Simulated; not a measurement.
The numbers below are computed, except where a source is named.
Problem. The thorium ion Th13+, 77 electrons, occupied as [Kr] 4d10 4f14 5s2 5p(1/2: 1, 3/2: 4) 5d10 (not the ground configuration). Code: a radial shooting solver on a logarithmic mesh with Libxc functionals. Model: Dirac Kohn-Sham, PBE, spin-unpolarised, spherical densities, finite nucleus; Fermi nuclear charge, rms radius 5.7848 fm.

Spin-orbit splittings of the eigenvalues, e(l+1/2) - e(l-1/2), with zeta = 2 splitting/(2l+1) and mean radii in bohr:

| shell | occ. | splitting (eV) | zeta (eV) | <r> j=l-1/2 | <r> j=l+1/2 |
|---|---|---|---|---|---|
| 2p | 6 | ? | ? | 0.04746 | 0.05741 |
| 3p | 6 | 786.5 | 524.3 | 0.1430 | 0.1610 |
| 3d | 10 | 161.5 | 64.58 | 0.1390 | 0.1443 |
| 4p | 6 | 203.1 | 135.4 | 0.3300 | 0.3658 |
| 4d | 10 | 37.65 | 15.06 | 0.3635 | 0.3744 |
| 4f | 14 | 9.639 | 2.754 | 0.3658 | 0.3712 |
| 5p | 5 | 48.59 | 32.39 | 0.7172 | 0.7889 |
| 5d | 10 | 7.701 | 3.080 | 0.8686 | 0.8909 |

Estimate the 2p splitting.

Solution. 3433 eV (zeta = 2289 eV).

Run time: the run behind this took 0.15 s on one thread (processor not recorded).
